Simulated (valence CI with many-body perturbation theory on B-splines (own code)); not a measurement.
Level structure of Hs²⁷⁺

Method: configuration interaction combined with many-body perturbation theory (CI+MBPT): three valence electrons over a frozen Dirac-Fock core [Xe] 4f14 5d10, radial functions for each j: 7 s, 7 p, 7 d, 7 f, 4 g, 2 h, with the one-electron correlation potential Σ1, the two-electron term Σ2, the three-electron term Σ3, Breit, model QED; selected CI, second order for the rest, scaled by the run's own slope (own B-spline code, finite nucleus).

The last digits are not significant, and no measured levels were compared; by estimate large intervals hold to a few tenths of a per cent, small ones and those within an open d or f shell to about a per cent. Excitations out of the core, of the other parity, are not computed and may begin above about 146 eV (a cautious bound); beyond it only levels of the ground parity were kept, without lifetimes. The start configuration was taken from a lighter ion of the sequence.

Levels 136 to 180 of 189, with energies above the lowest level, (5f5/2^3) J=9/2. "Leading %" is the weight of the configuration and term that name the level; weights of strongly mixed levels are sums over their largest components and can fall short. In the jj column 3d3/2^4 stands for four electrons in 3d with j = 3/2. Lifetimes count E1, E2, E3, M1 and M2 decay at the calculated energies, and are blank where another channel may lead or the interval is too uncertain; long ones can be off by a factor of two.

```tsv
No.	Configuration	Term	J	E (cm⁻¹)	Leading %	Leading jj	Lifetime
136	5f²6p	²H°	11/2	983350	43	5f5/2 5f7/2 6p3/2 (92 %)	4.55 ps
137	5f6s6p	²F	7/2	983360	34	5f7/2 6s 6p3/2 (98 %)	93.4 ps
138	5f6s6p	⁴F	9/2	983440	52	5f7/2 6s 6p3/2 (94 %)	192 ps
139	6s²6p	²P°	3/2	988620	29	5f5/2 5f7/2 6p3/2 (65 %)	6.56 ps
140	5f²6p	⁴I°	15/2	988850	63	5f5/2 5f7/2 6p3/2 (74 %)	4.79 ps
141	5f²6p	⁴D°	7/2	991050	46	5f5/2 5f7/2 6p3/2 (96 %)	4.63 ps
142	6s²6p	²P°	3/2	992880	56	6s^2 6p3/2 (56 %)	10.2 ps
143	5f6s6p	²F	5/2	994700	41	5f7/2 6s 6p3/2 (92 %)	33.3 ps
144	5f²6p	²D°	5/2	1000400	42	5f5/2 5f7/2 6p3/2 (92 %)	4.63 ps
145	5f²6p	⁴D°	5/2	1002500	52	5f5/2 5f7/2 6p3/2 (98 %)	4.58 ps
146	5f²6p	²G°	9/2	1003700	43	5f5/2 5f7/2 6p3/2 (70 %)	4.49 ps
147	5f²6p	²D°	3/2	1007100	52	5f5/2 5f7/2 6p3/2 (90 %)	4.74 ps
148	5f6s6p	²D	3/2	1009300	88	5f7/2 6s 6p3/2 (93 %)	41.5 ps
149	5f²6p	²I°	13/2	1014300	46	5f7/2^2 6p3/2 (94 %)	4.69 ps
150	5f²6p	²P°	1/2	1014800	57	5f5/2 5f7/2 6p3/2 (82 %)	4.62 ps
151	5f²6p	²H°	11/2	1018600	49	5f7/2^2 6p3/2 (95 %)	4.70 ps
152	5f²6p	⁴F°	9/2	1020000	36	5f7/2^2 6p3/2 (82 %)	4.60 ps
153	5f6s6p	²F	7/2	1020200	65	5f7/2 6s 6p3/2 (98 %)	3.09 ps
154	5f²6p	²F°	5/2	1022300	40	5f7/2^2 6p3/2 (97 %)	4.55 ps
155	5f²6p	²H°	11/2	1024800	44	5f7/2^2 6p3/2 (92 %)	4.61 ps
156	5f²6p	²F°	7/2	1027900	52	5f7/2^2 6p3/2 (97 %)	4.64 ps
157	5f²6p	²K°	15/2	1028000	63	5f7/2^2 6p3/2 (74 %)	4.82 ps
158	5f6s6p	²G	9/2	1028500	80	5f7/2 6s 6p3/2 (99 %)	3.18 ps
159	5f6s6p	²D	5/2	1034100	76	5f7/2 6s 6p3/2 (98 %)	3.02 ps
160	5f²6p	²P°	1/2	1041100	75	5f7/2^2 6p3/2 (82 %)	4.65 ps
161	5f²6p	²H°	9/2	1044700	44	5f7/2^2 6p3/2 (87 %)	4.47 ps
162	5f²6p	²F°	7/2	1045700	47	5f7/2^2 6p3/2 (98 %)	4.66 ps
163	5f²6p	²P°	3/2	1052800	51	5f7/2^2 6p3/2 (89 %)	4.68 ps
164	5f²6p	²D°	5/2	1056900	54	5f7/2^2 6p3/2 (97 %)	4.65 ps
165	5f²6p	²P°	3/2	1099100	78	5f7/2^2 6p3/2 (91 %)	4.68 ps
166	5f6p²	²G°	7/2	1298700	53	5f5/2 6p1/2 6p3/2 (98 %)	
167	5f6p²	⁴G°	5/2	1299200	47	5f5/2 6p1/2 6p3/2 (100 %)	
168	5f6p²	⁴F°	3/2	1309300	59	5f5/2 6p1/2 6p3/2 (100 %)	
169	5f6p²	²F°	5/2	1315300	61	5f5/2 6p1/2 6p3/2 (97 %)	
170	5f6p²	²H°	9/2	1315900	55	5f5/2 6p1/2 6p3/2 (95 %)	
171	5f6p²	²F°	7/2	1321800	35	5f5/2 6p1/2 6p3/2 (94 %)	
172	5f6p²	²D°	3/2	1325700	56	5f5/2 6p1/2 6p3/2 (97 %)	
173	5f6p²	²P°	1/2	1333000	61	5f5/2 6p1/2 6p3/2 (97 %)	
174	5f6p²	⁴D°	7/2	1360000	46	5f7/2 6p1/2 6p3/2 (96 %)	
175	5f6p²	²D°	5/2	1362200	50	5f7/2 6p1/2 6p3/2 (98 %)	
176	5f6p²	⁴G°	9/2	1362400	42	5f7/2 6p1/2 6p3/2 (99 %)	
177	5f6p²	²F°	7/2	1368400	68	5f7/2 6p1/2 6p3/2 (97 %)	
178	5f6p²	²G°	9/2	1369800	70	5f7/2 6p1/2 6p3/2 (95 %)	
179	5f6p²	²H°	11/2	1374700	63	5f7/2 6p1/2 6p3/2 (97 %)	
180	5f6p²	²P°	3/2	1385500	53	5f7/2 6p1/2 6p3/2 (97 %)
```

Where two levels of one J and parity lie close, their mixing, g and order are uncertain.

Cost: the calculation behind this took 3.3 min (wall time) on one thread of Arm Neoverse N1. The host was shared with other jobs, which can slow a run.
